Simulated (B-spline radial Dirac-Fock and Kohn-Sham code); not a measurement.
**The As-like isoelectronic sequence (33 electrons), Z = 84 to 96**

Level of theory: Dirac-Fock (average of configuration) total-energy differences with a finite nucleus, the Breit interaction including its frequency dependence, and self-energy and vacuum-polarisation corrections; a B-spline atomic structure program. Binding energies in eV, tabulated ground configurations ([Ar] 3d10 4s2 4p3 throughout). Correlation energy is missing from these numbers.

```
  ion    2p3/2       3s   3d5/2      4s  outermost level  NIST ionisation energy
Po⁵¹⁺  16598.5   6813.0  5342.1  3257.3      3002.4 (4p)                2938 ± 4
At⁵²⁺  17082.0   7052.4  5524.7  3377.4      3111.2 (4p)                3042 ± 4
Rn⁵³⁺  17572.8   7297.0  5710.2  3500.0      3222.1 (4p)                3149 ± 5
Fr⁵⁴⁺  18070.9   7547.2  5898.8  3625.3      3335.2 (4p)                3257 ± 5
Ra⁵⁵⁺  18576.2   7802.9  6090.4  3753.2      3450.3 (4p)                3368 ± 5
Ac⁵⁶⁺        ?        ?       ?       ?                ?                       ?
Th⁵⁷⁺  19608.8   8331.2  6482.6  4017.3      3687.1 (4p)                3593 ± 6
Pa⁵⁸⁺  20136.1   8604.2  6683.2  4153.6      3808.8 (4p)                3709 ± 6
 U⁵⁹⁺  20670.8   8882.8  6886.9  4292.6      3932.7 (4p)                3827 ± 7
Np⁶⁰⁺  21212.7   9168.1  7093.5  4434.6      4058.9 (4p)               3947 ± 10
Pu⁶¹⁺  21762.2   9459.0  7303.2  4579.4      4187.2 (4p)               4068 ± 12
Am⁶²⁺  22318.9   9756.6  7515.9  4727.3      4317.9 (4p)               4191 ± 15
Cm⁶³⁺  22883.1  10061.1  7731.6  4878.4      4450.9 (4p)               4317 ± 19
```

Question: Fill in the row of Ac⁵⁶⁺.

Answer: 2p3/2 19088.8, 3s 8064.3, 3d5/2 6285.0, 4s 3883.9, outermost 3567.6 (4p), NIST 3479 ± 5 eV.

NIST's values are for the lowest levels; a dash marks a value that is missing or belongs to another shell. Their kind here: theoretical. Where a p, d or f shell is open in either ion the computed value averages over both j values and all terms, while the table refers to the lowest levels; that difference holds spin-orbit splitting (largest in heavy or highly charged ions), term energies where several electrons share open shells, and correlation, and it can reach 10 % or more.
